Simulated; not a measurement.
By single points with B3LYP-D3(BJ)/def2-SVP this is an excited spin state. This state lies 1.04 eV above the relaxed state of multiplicity 1. The geometry has D3h symmetry (within 0.05 Å) and had no frequency check at the DFT level, so a distortion to lower symmetry isn't ruled out.

B3LYP has the VWN-RPA correlation part, as in Gaussian. 

Species: aza-[2]triangulene (central N), multiplicity 3 `C1=CC2=CC=CC3=CC=CC(=C1)N23` (charge 0, multiplicity 3).

Method: B3LYP-D3(BJ)/def2-SVP.

Input:
```yaml
crystal:
  periodic: [false, false, false]
  atoms:
    - { symbol: C, position_ang: [-2.448967, -1.414216, -0.000054] }
    - { symbol: C, position_ang: [-2.43298, -0.015648, -0.001047] }
    - { symbol: C, position_ang: [-1.23356, 0.712041, -0.001032] }
    - { symbol: C, position_ang: [-1.203325, 2.114625, -0.00203] }
    - { symbol: C, position_ang: [-0.000264, 2.827968, -0.002018] }
    - { symbol: C, position_ang: [1.202929, 2.114847, -0.000967] }
    - { symbol: C, position_ang: [1.233421, 0.712268, 0.000031] }
    - { symbol: C, position_ang: [2.432974, -0.015201, 0.001127] }
    - { symbol: C, position_ang: [2.449217, -1.413765, 0.002147] }
    - { symbol: C, position_ang: [1.230036, -2.09919, 0.002058] }
    - { symbol: C, position_ang: [0.000126, -1.424312, 0.001013] }
    - { symbol: C, position_ang: [-1.22966, -2.099416, 0.000946] }
    - { symbol: N, position_ang: [-0.000005, 0.000005, -0.000015] }
    - { symbol: H, position_ang: [-3.393328, -1.959553, -0.00027] }
    - { symbol: H, position_ang: [-3.362035, 0.556561, -0.001947] }
    - { symbol: H, position_ang: [-2.163495, 2.632928, -0.002868] }
    - { symbol: H, position_ang: [-0.000365, 3.918478, -0.002816] }
    - { symbol: H, position_ang: [2.163008, 2.633319, -0.000935] }
    - { symbol: H, position_ang: [3.361925, 0.557176, 0.001152] }
    - { symbol: H, position_ang: [3.393674, -1.958935, 0.002997] }
    - { symbol: H, position_ang: [1.19901, -3.18988, 0.002845] }
    - { symbol: H, position_ang: [-1.198437, -3.1901, 0.001681] }
basis:
  gaussian: { orbitals: def2-svp }
hamiltonian:
  xc: b3lyp
  dispersion: d3bj
output:
  orbitals: { seedname: orb }
  forces: true
magnetization:
  spin_polarized: true
  initial_magnetization: 2
```

Output:

```
Functional definition: B3LYP
2360 factors; integrals over basis functions are off by at most 1.5e-3 eV
mean field evaluation 1: about -14056.2101 eV, gradient 4.6e1 eV
mean field evaluation 2: about -14057.2672 eV, gradient 4.6e1 eV
mean field evaluation 4: about -14068.2796 eV, gradient 3.7e0 eV
mean field evaluation 8: about -14068.8427 eV, gradient 3.6e-1 eV
mean field evaluation 16: about -14068.8436 eV, gradient 1.9e-3 eV
mean field -14068.84359169 eV, -517.0204657901 hartree, gradient 3.7e-5 eV, S^2 2.010017; 2 other end points of the search recorded, 0 dependent functions left out
reference -14068.84389044 eV, -517.0204767689 hartree; 45, 43 occupied and 182, 184 virtual orbitals, 2360 factors
Total energy: -14070.19201427 eV, -517.0700194056 hartree
Atom 0 at    -2.448967    -1.414216    -0.000054 Å, force     0.003478     0.002246    -0.000647 eV/Å
Atom 1 at    -2.432980    -0.015648    -0.001047 Å, force    -0.000226    -0.008806    -0.000102 eV/Å
Atom 2 at    -1.233560     0.712041    -0.001032 Å, force    -0.006589     0.003931    -0.000111 eV/Å
Atom 3 at    -1.203325     2.114625    -0.002030 Å, force     0.007390     0.004493    -0.000127 eV/Å
Atom 4 at    -0.000264     2.827968    -0.002018 Å, force     0.000042    -0.004031     0.000015 eV/Å
Atom 5 at     1.202929     2.114847    -0.000967 Å, force    -0.007395     0.004434    -0.000207 eV/Å
Atom 6 at     1.233421     0.712268     0.000031 Å, force     0.006542     0.003938     0.000240 eV/Å
Atom 7 at     2.432974    -0.015201     0.001127 Å, force     0.000221    -0.008797    -0.000071 eV/Å
Atom 8 at     2.449217    -1.413765     0.002147 Å, force    -0.003502     0.002149    -0.000058 eV/Å
Atom 9 at     1.230036    -2.099190     0.002058 Å, force     0.007578     0.004063     0.000105 eV/Å
Atom 10 at     0.000126    -1.424312     0.001013 Å, force     0.000002    -0.007427     0.000032 eV/Å
Atom 11 at    -1.229660    -2.099416     0.000946 Å, force    -0.007626     0.004046     0.000011 eV/Å
Atom 12 at    -0.000005     0.000005    -0.000015 Å, force     0.000043    -0.000169     0.000214 eV/Å
Atom 13 at    -3.393328    -1.959553    -0.000270 Å, force     0.001735     0.000958     0.000361 eV/Å
Atom 14 at    -3.362035     0.556561    -0.001947 Å, force     0.003083     0.002237     0.000146 eV/Å
Atom 15 at    -2.163495     2.632928    -0.002868 Å, force    -0.000418    -0.003831     0.000114 eV/Å
Atom 16 at    -0.000365     3.918478    -0.002816 Å, force     0.000003    -0.002001     0.000014 eV/Å
Atom 17 at     2.163008     2.633319    -0.000935 Å, force     0.000399    -0.003787     0.000073 eV/Å
Atom 18 at     3.361925     0.557176     0.001152 Å, force    -0.003066     0.002265    -0.000001 eV/Å
Atom 19 at     3.393674    -1.958935     0.002997 Å, force    -0.001711     0.000994    -0.000020 eV/Å
Atom 20 at     1.199010    -3.189880     0.002845 Å, force    -0.003516     0.001556    -0.000037 eV/Å
Atom 21 at    -1.198437    -3.190100     0.001681 Å, force     0.003533     0.001541     0.000060 eV/Å
Dipole moment:    -0.000000     0.000019    -0.000040 e Å
```

Cost: about 40 core-seconds (a rough figure).
